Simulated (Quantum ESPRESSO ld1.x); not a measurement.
The numbers below are computed, except where a source is named.
Question: The aim is neutral mendelevium in [Rn] 5f13 7s2. This ld1.x (Quantum ESPRESSO 7.5) run was made with `OMP_NUM_THREADS=1 ld1.x < ld1.in > ld1.out`. Can the result be used? Name any fault.

```
 &input
    zed=101.0,
    iswitch=1,
    rel=1,
    dft='PBESOL',
    config='[Rn] 5f13 7s2 1s1',
    verbosity='high',
    prefix='ld1',
    max_out_wfc=37,
    file_charge='ld1.rho',
 /
```

Output (excerpt):

```
     Program LD1 v.7.5 starts

 %%%%%%%%%%%%%%%%%%%%%%%%%%%%%%%%%%%%%%%%%%%%%%%%%%%%%%%%%%%%%%%%%%%%%%%%%%%%%%
     Error in routine el_config (18):
     wavefunction 1S found too many times
 %%%%%%%%%%%%%%%%%%%%%%%%%%%%%%%%%%%%%%%%%%%%%%%%%%%%%%%%%%%%%%%%%%%%%%%%%%%%%%

     stopping ...
```

Answer: No (refused). The line at issue: config='[Rn] 5f13 7s2 1s1'. The program stops in el_config with "wavefunction 1S found too many times": the bracketed core already holds 1s. The sound input gives -35645.762 hartree.
